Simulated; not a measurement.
Basis sets compared for W(CH)(NH2)3 (CH₇N₃W). Charge 0, multiplicity 1. Geometry PBE0-D4/def2-SVP. The program on 4 threads of Arm Neoverse V1 on a shared host; times are rough, and most runs start from earlier orbitals.

```xyz
12

W     0.0035    0.0016   -0.0344
C     0.1775    0.0884   -1.7663
H     0.2867    0.1428   -2.8520
N     1.0942   -1.5559    0.4451
H     1.1945   -1.8698    1.4091
H     1.6273   -2.1596   -0.1701
N    -1.9283   -0.2328    0.2077
H    -2.6459   -0.2886   -0.5058
H    -2.3513   -0.3177    1.1306
N     0.7112    1.7273    0.5712
H     0.7454    1.9819    1.5570
H     1.0853    2.4824    0.0080
```

In the def2 sets W takes a core potential; there is no spin–orbit coupling. The restricted singlet is unstable towards broken spin symmetry in Hartree–Fock (as tested in another run); at PBE-D4/def2-SVP, PBE-D4/def2-TZVPD, PBE0-D4/def2-SVP, PBE0-D4/def2-TZVP and others this wasn't settled.

Binding counts from free atoms (W quintet, C triplet, H doublet, N quartet) in the same basis, without a counterpoise term.

```
                          level  functions  energy (Eh)  HOMO (eV)  LUMO (eV)  binding per atom (eV)  wall time
                PBE-D4/def2-SVP        123    -273.3629      -5.17      -0.71                      –      1.8 s
               PBE-D4/def2-TZVP        206    -273.6206      -5.27      -0.87                      –      1.9 s
               PBE0-D4/def2-SVP        123    -273.3079      -6.40      -0.03                      –      1.4 s
PBE0-D4/def2-TZVP (with forces)        206    -273.5644      -6.44      -0.15                      –      4.1 s
              ωB97X-V/def2-TZVP        206    -273.6988      -8.77       1.60                   3.90      8.5 s
```

**Question.** Estimate the rows for PBE-D4/def2-TZVPD, PBE0-D4/def2-TZVPD, ωB97X-V/def2-TZVPD.

**Answer.** 
| level | functions | energy (Eh) | HOMO (eV) | LUMO (eV) | binding per atom (eV) | wall time |
| --- | --- | --- | --- | --- | --- | --- |
| PBE-D4/def2-TZVPD | 254 | -273.6245 | -5.37 | -1.07 | – | 3 s |
| PBE0-D4/def2-TZVPD | 254 | -273.5676 | -6.52 | -0.42 | – | 3.6 s |
| ωB97X-V/def2-TZVPD | 254 | -273.7018 | -8.84 | 0.98 | 3.91 | 12 s |
